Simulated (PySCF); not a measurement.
Where the electron goes

CF3C≡CCF3, C4F6.
Atom-mapped SMILES: `[F:1][C:2]([F:3])([F:4])[C:5]#[C:6][C:7]([F:8])([F:9])[F:10]`

Geometry (GFN2-xTB, Å), atoms numbered from 1 in this order:
```xyz
10
C4F6 angstrom
F      2.638    0.794   -0.686
C      2.060   -0.106    0.113
F      2.493    0.121    1.355
F      2.502   -1.312   -0.252
C      0.598   -0.028    0.033
C     -0.596    0.031   -0.038
C     -2.059    0.107   -0.117
F     -2.635   -0.790    0.686
F     -2.502    1.314    0.243
F     -2.492   -0.127   -1.359
```

Method used: TDDFT wB97X-D/def2-SVPD, vertical, gas phase, core orbitals frozen in the response in PySCF 2.14.0, density-fitted response routines.

Frontier orbitals with the atoms that hold most of them (Löwdin shares over 4%, at most four atoms):

```
orbital  ε (eV)                           atoms
 LUMO+2    2.00  C6 22%, C5 22%, C7 14%, C2 14%
 LUMO+1    0.42    C6 30%, C5 30%, C7 8%, C2 8%
   LUMO    0.42    C6 30%, C5 30%, C2 8%, C7 8%
   HOMO  -12.10                  C6 41%, C5 41%
 HOMO-1  -12.10                  C5 41%, C6 41%
 HOMO-2  -14.63          F4 33%, F3 33%, F1 32%
 HOMO-3  -14.63         F8 33%, F9 33%, F10 33%
```

Within 0.005 eV of a neighbour in this list lie HOMO-3/HOMO-2, HOMO-1/HOMO and LUMO/LUMO+1 (point group found: D3d); within a degenerate set the shares of single atoms can hang on how the components are chosen.

(1) The HOMO–LUMO gap is 12.51 eV. Where does the response calculation put the lowest singlet, and from which orbitals?

Results:

(1) S1 is at 6.37 eV (f = 0.0000), 6.15 eV below the gap, made of HOMO-1/HOMO→LUMO/LUMO+1 (≥92%). Without the coupling terms of the response equations the lowest excitation would equal the gap.

Next come S2 at 6.64 eV (f 0.0002), HOMO-1/HOMO→LUMO/LUMO+1 (98%); S3 at 6.64 eV (f 0.0001), HOMO-1/HOMO→LUMO/LUMO+1 (98%); S4 at 9.52 eV (f 0.076), HOMO-1/HOMO→LUMO+2 (≥87%), HOMO-1/HOMO→LUMO+4 (≥9%); S5 at 9.52 eV (f 0.077), HOMO-1/HOMO→LUMO+2 (≥87%), HOMO-1/HOMO→LUMO+4 (≥9%).

Orbitals of the list HOMO-3 to LUMO+2 that lie within 0.01 eV of each other are written together with a slash and their weights summed (≥ marks a lower bound); for degenerate orbitals outside that list single weights are arbitrary.

The TDDFT wB97X-D/def2-SVPD run behind this (10 atoms in its input) needed 30 s on one thread (processor not recorded).
